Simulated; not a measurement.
PBE against PBE0 for [CoO]+. Each level is taken at its own relaxed geometries (where no basis is named, def2-TZVP; DFT functionals carry a dispersion term only where D3 is named).

The structure compared is the lowest at PBE0 among those that both levels reach and that pass the checks made (modes over 15 cm⁻¹, clear bonding, no singlet with degenerate open orbitals and, where defined, T1 under 0.022 for singlets or 0.03 for open shells and <S²> within 0.1 of the pure value). Its geometry at PBE0:

```xyz
2

Co     0.0185    -0.0125    -0.8124
O     -0.0185     0.0125     0.8124
```
Charge +1, spin multiplicity 5.

| quantity | PBE | r2SCAN | B3LYP (VWN5) | PBE0 | PBE − PBE0 |
|---|---|---|---|---|---|
| mean O–Co bond of the quintet (Å) | 1.626 | 1.617 | 1.635 | 1.625 | +0.001 |
| highest mode of the quintet (cm⁻¹) | 841 | 841 | 772 | 768 | +73 |

Open shells are unrestricted. Multiplicity 1 is left out (<S²> = 2.023 at PBE0). Multiplicity 3 is left out (<S²> = 3.014 at PBE0). Multiplicity 7 is left out (borderline bonding at PBE0). The multiplicity alone is fixed; the levels may sit in different spatial states. CCSD(T) was run as well, but none of its ends passes the checks.

PBE0 is itself an approximate functional, so these are differences between two approximations. Differences are taken before rounding.
Like structures have the same bonds, angles within 12° and torsions within 30°; open shells and d-metal species must also agree within 0.045 Å and 12 % in the top mode, and such a diatomic may not be both longer by over 0.015 Å and stiffer by over 3 % at one level, to screen out the grossest mismatches of electronic state.
Bonds are judged by distance (1.2 times the sum of covalent radii, 1.32 for bridging hydrogen, 1.5 where pieces are held stiffly; atoms across a flat four-ring of two O, N, S or halogen bridges, and doubly bridged s-block atoms, are not joined).
